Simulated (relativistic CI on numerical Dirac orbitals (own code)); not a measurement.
# Inner-shell lines of Fl CI

Method of calculation: Dirac-Coulomb-Breit CI, separate exchange-only KLI orbitals for each configuration, model QED (radiative potential, 1s self-energy scaled to tabulated hydrogen-like ionisation energies up to Z = 110 and extrapolated), unscaled Slater integrals (own radial code, finite nucleus).

CI space (outside the closed core 1s2 2s2): 2p⁶3s²3p², 2p⁵3s²3p²3d, 2p⁵3s²3p²4s, 2p⁵3s²3p²4d, 2p⁵3s3p³4s, 2p⁶3s3p³. Levels of other configurations are missing.

The table holds the strongest lines. The upper levels have an inner-shell vacancy. Auger decay, open to those above the ionisation limit, is not computed, and radiative decays to configurations outside the model are missing too. Absolute energies can be off by a few tenths of a per cent, so close lines can change order. LS names give the leading component, which can be well under half, for lower levels too. Brackets number the levels in order of energy.

```tsv
E (eV)	Upper	Lower	A (s⁻¹)	gA (s⁻¹)
23100.8	2p⁵3s²3p²3d ³D°3 [67]	2p⁶3s²3p² ¹D2 [3]	4.27e+15	2.99e+16
23108.6	2p⁵3s²3p²3d ³D°1 [23]	2p⁶3s²3p² ³P0 [1]	1.60e+16	4.81e+16
23108.6	2p⁵3s²3p²3d ³P°2 [66]	2p⁶3s²3p² ³P1 [2]	7.35e+15	3.67e+16
23117.4	2p⁵3s²3p²3d ³D°3 [106]	2p⁶3s²3p² ³P2 [6]	6.05e+15	4.24e+16
23135.6	2p⁵3s²3p²3d ¹F°3 [72]	2p⁶3s²3p² ¹D2 [3]	9.77e+15	6.84e+16
23139.0	2p⁵3s²3p²3d ³P°2 [70]	2p⁶3s²3p² ³P1 [2]	5.32e+15	2.66e+16
23141.3	2p⁵3s²3p²3d ³D°1 [71]	2p⁶3s²3p² ³P1 [2]	1.35e+16	4.04e+16
23141.8	2p⁵3s²3p²3d ¹D°2 [74]	2p⁶3s²3p² ¹D2 [3]	1.32e+16	6.58e+16
23142.8	2p⁵3s²3p²3d ¹P°1 [75]	2p⁶3s²3p² ¹D2 [3]	1.32e+16	3.97e+16
23152.9	2p⁵3s²3p²3d ³D°3 [112]	2p⁶3s²3p² ³P2 [6]	4.74e+15	3.32e+16
23158.9	2p⁵3s²3p²3d ¹P°1 [117]	2p⁶3s²3p² ¹S0 [7]	1.49e+16	4.48e+16
23168.2	2p⁵3s²3p²3d ³P°2 [114]	2p⁶3s²3p² ³P2 [6]	1.38e+16	6.89e+16
23174.0	2p⁵3s²3p²3d ³P°1 [115]	2p⁶3s²3p² ³P2 [6]	1.41e+16	4.22e+16
23213.5	2p⁵3s²3p²3d ³D°3 [122]	2p⁶3s²3p² ³P2 [6]	3.72e+15	2.60e+16
30141.9	2p⁵3s²3p²4d ³D°1 [127]	2p⁶3s²3p² ³P0 [1]	5.49e+15	1.65e+16
30175.4	2p⁵3s²3p²4d ³D°2 [192]	2p⁶3s²3p² ³P1 [2]	3.23e+15	1.62e+16
30189.5	2p⁵3s²3p²4d ¹F°3 [206]	2p⁶3s²3p² ¹D2 [3]	2.74e+15	1.92e+16
30213.3	2p⁵3s²3p²4d ³D°3 [291]	2p⁶3s²3p² ³P2 [6]	3.04e+15	2.13e+16
30219.3	2p⁵3s²3p²4d ³P°2 [292]	2p⁶3s²3p² ³P2 [6]	4.39e+15	2.20e+16
34559.8	2p⁵3s²3p²3d ³D°2 [307]	2p⁶3s²3p² ¹D2 [3]	4.38e+15	2.19e+16
34561.6	2p⁵3s²3p²3d ³D°1 [211]	2p⁶3s²3p² ³P0 [1]	1.15e+16	3.45e+16
34566.1	2p⁵3s²3p²3d ³D°1 [306]	2p⁶3s²3p² ³P1 [2]	9.24e+15	2.77e+16
34566.2	2p⁵3s²3p²3d ³G°3 [309]	2p⁶3s²3p² ¹D2 [3]	8.71e+15	6.10e+16
34573.2	2p⁵3s²3p²3d ³D°2 [307]	2p⁶3s²3p² ³P1 [2]	4.99e+15	2.50e+16
34600.5	2p⁵3s²3p²3d ³P°2 [310]	2p⁶3s²3p² ¹D2 [3]	5.66e+15	2.83e+16
34605.3	2p⁵3s²3p²3d ³P°1 [311]	2p⁶3s²3p² ¹D2 [3]	1.09e+16	3.27e+16
34613.9	2p⁵3s²3p²3d ³P°2 [310]	2p⁶3s²3p² ³P1 [2]	5.77e+15	2.88e+16
34627.3	2p⁵3s²3p²3d ³P°1 [353]	2p⁶3s²3p² ³P2 [6]	1.05e+16	3.15e+16
34629.0	2p⁵3s²3p²3d ³D°2 [354]	2p⁶3s²3p² ³P2 [6]	9.90e+15	4.95e+16
34633.6	2p⁵3s²3p²3d ³D°3 [355]	2p⁶3s²3p² ³P2 [6]	1.14e+16	8.01e+16
34683.3	2p⁵3s²3p²3d ³F°3 [313]	2p⁶3s²3p² ¹D2 [3]	2.71e+15	1.90e+16
42002.9	2p⁵3s²3p²4d ³G°3 [397]	2p⁶3s²3p² ¹D2 [3]	2.65e+15	1.85e+16
42007.3	2p⁵3s²3p²4d ³F°2 [398]	2p⁶3s²3p² ¹D2 [3]	3.23e+15	1.62e+16
42079.7	2p⁵3s²3p²4d ³D°2 [454]	2p⁶3s²3p² ³P2 [6]	4.21e+15	2.11e+16
42081.0	2p⁵3s²3p²4d ³D°3 [455]	2p⁶3s²3p² ³P2 [6]	4.47e+15	3.13e+16
```

Run time: the calculation behind this took 3 s (wall time) on one thread (processor not recorded).
